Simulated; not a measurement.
Consider the substitution at a C–Si bond: `O[Si](O)(O)CF` + `OC(F)[SiH3]` → `FCOC(F)[SiH3]` + `O[SiH](O)O`.

Program: an electronic-structure code. Geometries: PBE0-D4/def2-TZVP. ΔE: electronic, gas phase. CBS: MP2 limit from def2 TZ/QZ plus the TZ coupled-cluster correction, frozen cores. Functionals use def2-TZVPP. B3LYP here is the variant with VWN-RPA as its local correlation; programs differ in this. One conformer a species, not always the lowest.

| level | ΔE (kJ/mol) | difference from CCSD(T)/CBS |
| --- | --- | --- |
| PBE-D4 | 26.9 | 2.5 |
| r2SCAN-D4 | 23.5 | -0.9 |
| PBE0-D4 | 26.0 | 1.6 |
| B3LYP-D4 | 24.6 | 0.2 |
| ωB97X-V | 20.7 | -3.7 |
| ωB97M-V | 25.4 | 1.0 |
| B2PLYP | 20.7 | -3.7 |
| PBE | 25.2 | 0.8 |
| r2SCAN | 23.3 | -1.1 |
| PBE0 | 24.6 | 0.2 |
| B3LYP | 21.7 | -2.7 |
| CCSD/def2-TZVPP | 19.7 | -4.7 |
| CCSD(T)/def2-TZVPP | 19.4 | -5.0 |
| MP2/def2-QZVPP | 23.7 | -0.7 |
| SCS-MP2/def2-QZVPP | 20.6 | -3.8 |
| HF/CBS(def2) | 10.2 | -14.2 |
| CCSD(T)/CBS | 24.4 | 0 |

Largest T1 diagnostic among the species: 0.012.

In def2-TZVPP, CCSD(T) changes the Hartree–Fock value by +9.0 kJ/mol (the triples alone add −0.3 kJ/mol) and MP2 changes it by +10.5 kJ/mol.

CCSD(T)/CBS has its own doubt, a few kJ/mol and more with outer-core shells, so smaller differences from it don't rank the levels.

Wall-clock times of runs on species here (8 to 12 atoms): PBE-D4/def2-TZVPP single point (4 runs), 2.2 to 3.5 s each; CCSD(T)/def2-TZVPP single point (4 runs), 58 s to 8.3 min each. They ran on 2 to 4 threads of Arm Neoverse V1 (where recorded). Some hosts were shared, so the times are rough. The program was a development build.
